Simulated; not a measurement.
`F[CH]([SiH3])[Al]([F])[Cl]` + CH₃OH → `O[CH2][Al]([F])[Cl]` + `FC[SiH3]` at 400 K and 1 bar (formal exchange of groups at the Al–C bond).

Program: an electronic-structure code. Geometries: PBE0-D4/def2-TZVP. ΔE: electronic, gas phase. CBS: MP2 limit from def2 TZ/QZ plus the TZ coupled-cluster correction, frozen cores. This one scheme is used for every species. Each species was taken in one conformer, which may not be the lowest.

```csv
species,CCSD(T)/CBS energy (Eh),H − E (kJ/mol),S (J/(mol·K))
`F[CH]([SiH3])[Al]([F])[Cl]`,-1231.04760,166.4,448.2
CH₃OH,-115.61712,151.2,252.6
`O[CH2][Al]([F])[Cl]`,-916.75521,151.4,388.9
`FC[SiH3]`,-429.90570,165.5,311.5
```

H − E and S are ideal-gas, rigid-rotor, harmonic terms from PBE0-D4/def2-TZVP, for one conformer and one mirror image of each species. 1 Eh = 2625.50 kJ/mol, R = 8.31446 J/(mol·K).

By hand: ΔE, ΔH, ΔS and ΔG.

ΔE = (-916.75521) + (-429.90570) − (-1231.04760) − (-115.61712) = 0.00381 Eh = 10.0 kJ/mol. Δ(H − E) = 151.4 + 165.5 − 166.4 − 151.2 = -0.7, so ΔH = 9.3 kJ/mol. ΔS = 388.9 + 311.5 − 448.2 − 252.6 = -0.4 J/(mol·K). ΔG = 9.3 − 400 × (-0.4)/1000 = 9.5 kJ/mol.

By hand: the equilibrium constant, and the temperature at which ΔG would vanish if ΔH and ΔS stayed fixed.

log₁₀ K = −ΔG/(RT ln 10) = -1.2. ΔH and −TΔS have one sign here, so there is no such temperature. One of them is within its doubt of zero, so this could turn.

The number of gas molecules stays the same, so ΔS is small and ΔH decides. A doubt of 5 kJ/mol in ΔE shifts log₁₀ K by 0.7 here. Other conformers and mirror images would add mixing entropy, several J/(mol·K) or more a flexible species. Modes under 60 cm⁻¹, often nearly free rotors, make the harmonic entropy too high. These are equilibria of isolated gas molecules and say nothing of rates. Largest T1 diagnostic: 0.012 (customary marks: 0.02 for closed shells, 0.045 for open ones).

Wall-clock times of runs on species here (6 to 10 atoms): PBE0-D4/def2-TZVP relaxation (4 runs), 6 to 80 s each; PBE0-D4/def2-TZVP vibrational analysis (4 runs), 29 s to 2.9 min each. They ran on 2 to 4 threads of Arm Neoverse V1 or Arm Neoverse V2 (where recorded). Some hosts were shared, so the times are rough. The program was a development build.
